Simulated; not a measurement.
Results of a calculation; reference values are marked as such.
The strontium ion Sr2+, configuration [Ar] 3d10 4s2 4p5 5s1 (not the ground configuration). Code: a radial shooting solver on a logarithmic mesh with Libxc functionals. Model: scalar-relativistic Kohn-Sham, LDA (Slater exchange, Perdew-Wang correlation), spin-polarised, spherical densities, finite nucleus; open shells are filled with parallel spins first (spin-orbit coupling, left out, can overturn this in heavy ions); Fermi nuclear charge, rms radius 4.224 fm.

Unscreened Slater integrals over Kohn-Sham orbitals (eV). They are taken over the spin-up orbitals.

integral     value
F0(5s,5s)   7.3703
F0(5s,4p)   9.0949
G1(5s,4p)  0.81169
F0(5s,4s)   9.2432
G0(5s,4s)  0.50990
F0(5s,3d)   9.9706
G2(5s,3d)  0.28364
F0(4p,4p)   16.280
F2(4p,4p)   8.5661
F0(4p,4s)   17.241
G1(4p,4s)   11.619
F0(4p,3d)   21.127
F2(4p,3d)   4.7050
G1(4p,3d)   1.5527
G3(4p,3d)   1.4700
F0(4s,4s)   18.423
F0(4s,3d)   23.470
G2(4s,3d)   1.9944
F0(3d,3d)   49.931
F2(3d,3d)   24.225
F4(3d,3d)   15.308

Derived for the open shells (J is the average intra-shell exchange parameter used in DFT+U). 4p: J = F2/5 = 1.713 eV.

Timing: the run behind this needed 0.15 s of wall time on one thread (processor not recorded).
